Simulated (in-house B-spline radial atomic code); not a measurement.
# RPA correlation on LDA exchange-only: Fl IV (Fl3+)

Configuration [Rn] 5f14 6d10 7s1, highest spin, mean-field start LDA exchange-only. Computed with an all-electron radial atomic-structure program (B-spline basis): all electrons, scalar-relativistic (spin-free one-electron X2C), finite nucleus, each spin shell either full or empty, empty states to l = 9 with an (l + 1/2)⁻⁴ tail; G0W0 by contour deformation at full frequency.

The configuration is carried over from the isoelectronic series.

Without the two-electron picture change, the correlation of inner shells comes somewhat too large for so heavy an element.

RPA overbinds a lone outer s electron by self-correlation, and G0W0 tends to as well.

The highest G0W0 level has too low a weight to be given.

Command:
```bash
python run_gw.py task.json out
```
Settings (radii: box in bohr, nucleus in fm):
```
Z                        114
electrons                111
configuration            [Rn] 5f14 6d10 7s1
hamiltonian              x2c
method                   lda,
lmax                     9
rms_radius               6.10357
spin_polarised           True
box_radius               14.14
intervals                67
```

Run time, properties included: 23 s on 1 thread of Arm Neoverse N1, on a shared host.

Energies (hartree):

```tsv
term	value
mean-field total	-49320.91825
Hartree-Fock functional on these orbitals	-49344.47498
direct second order	-12.517
second-order exchange	2.9961
SOSEX correction	2.8367
```

(1) What is the RPA correlation energy, and what remains with SOSEX?

Answers

(1) RPA gives -11.039 hartree (-2.71 eV per electron); RPA + SOSEX gives -8.2024, and the second-order doubles -9.5206 hartree (no singles). SOSEX takes back 26 % of the RPA value.
